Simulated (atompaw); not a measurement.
Logarithmic derivatives: Ho, PAW (atompaw)

Ho, PAW, made with atompaw 4.2.0.5 (PBE, scalar-relativistic). Core [Kr], reference 4d10 4f11 5s2 5p6 5d0 6s1.5 6p0 (charge +0.5). Waves: 5s (bound); 6s (bound); 5p (bound); 6p (bound, empty); 4d (bound); 5d (bound, empty); 4f (bound); 4f channel at 0.45 Ry. Local part: bessel scheme, radius 2.50 bohr. Core correction: smooth core density matched at 1.40 bohr. Augmentation charge: sinc compensation charge, radius 2.25 bohr; PAW radius 2.50 bohr; waves and projectors: bloechl.

The phase is arctan(r·u′/u) with u = r·R(r), unwrapped; energies in Ry, scanned from -14 to 5 Ry. A pole is an energy at which the radial function vanishes at the test radius. The pseudo phase is shifted by a multiple of π to meet the all-electron one at the reference energy, and phase errors are pseudo minus all-electron; the curves can meet again beyond the range given. Levels narrower than the energy grid can be missing from the lists of poles.

Problem. For each channel, where are the poles, and over which energies does the pseudopotential scatter like the atom?

Solution.

| channel | radius (bohr) | reference energy (Ry) | poles, all-electron | poles, pseudo | unbroken range about the reference energy with phases within 0.05 rad | phase error 1 Ry above the reference energy (rad) |
| --- | --- | --- | --- | --- | --- | --- |
| s | 2.51 | -0.46 | -3.80, 4.12 | -3.80, 3.99 | the whole range | -0.003 |
| p | 2.51 | -0.24 | -1.77 | -1.77 | the whole range | +0.000 |
| d | 2.51 | -0.28 | 1.09 | 1.28 | below 1.8 | +0.021 |
| f | 2.51 | -0.46 | -0.40, 4.63 | -0.40 | below 1.8 | +0.000 |

Phases in the p channel:

| E (Ry) | all-electron | pseudo |
| --- | --- | --- |
| -14.00 | 1.460 | 1.460 |
| -13.04 | 1.455 | 1.455 |
| -12.08 | 1.450 | 1.450 |
| -11.12 | 1.444 | 1.444 |
| -10.16 | 1.438 | 1.438 |
| -9.20 | 1.430 | 1.430 |
| -8.24 | 1.420 | 1.420 |
| -7.28 | 1.408 | 1.408 |
| -6.32 | 1.392 | 1.392 |
| -5.36 | 1.370 | 1.370 |
| -4.40 | 1.334 | 1.334 |
| -3.44 | 1.255 | 1.255 |
| -2.48 | 0.500 | 0.500 |
| -1.52 | -1.651 | -1.651 |
| -0.56 | -1.806 | -1.806 |
| 0.40 | -1.978 | -1.977 |
| 1.36 | -2.505 | -2.505 |
| 2.32 | -3.990 | -3.990 |
| 3.28 | -4.458 | -4.458 |
| 4.24 | -4.601 | -4.601 |

Run time: the atompaw run behind this needed 21 s (wall time) on one thread (processor not recorded).
